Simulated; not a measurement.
The numbers below are computed, except where a source is named.
All-electron atom: Bi+ in [Hg] 6p2. Level of theory: Dirac Kohn-Sham, Wu-Cohen GGA, spin-unpolarised, spherical densities, finite nucleus; open shells are shared between the two j in proportion to 2j + 1; Fermi nuclear charge, rms radius 5.5211 fm (a radial shooting solver on a logarithmic mesh with Libxc functionals).

Unscreened Slater integrals over Kohn-Sham orbitals (eV). Large and small components are both included. Empty in this configuration: 7s1/2.

integral,value
"F0(6p3/2,6p3/2)",8.5439
"F2(6p3/2,6p3/2)",4.6196
"F0(6p3/2,6p1/2)",9.0137
"G2(6p3/2,6p1/2)",4.7169
"F0(6p3/2,6s1/2)",9.6431
"G1(6p3/2,6s1/2)",5.5936
"F0(6p3/2,5d5/2)",10.611
"F2(6p3/2,5d5/2)",3.1775
"G1(6p3/2,5d5/2)",1.1675
"G3(6p3/2,5d5/2)",0.99862
"F0(6p3/2,7s1/2)",5.3093
"G1(6p3/2,7s1/2)",0.77330
"F0(6p1/2,6p1/2)",9.6008
"F0(6p1/2,6s1/2)",10.416
"G1(6p1/2,6s1/2)",6.8958
"F0(6p1/2,5d5/2)",11.759
"G3(6p1/2,5d5/2)",1.5202
"F0(6p1/2,7s1/2)",5.3969
"G1(6p1/2,7s1/2)",0.51374
"F0(6s1/2,6s1/2)",11.545
"F0(6s1/2,5d5/2)",13.664
"G2(6s1/2,5d5/2)",2.9272
"F0(6s1/2,7s1/2)",5.5153
"G0(6s1/2,7s1/2)",0.26312
"F0(5d5/2,5d5/2)",19.635
"F2(5d5/2,5d5/2)",10.256
"F4(5d5/2,5d5/2)",6.8512
"F0(5d5/2,7s1/2)",5.7528
"G2(5d5/2,7s1/2)",0.25584
"F0(7s1/2,7s1/2)",4.3925

The calculation behind this took 0.19 s on one thread (processor not recorded).
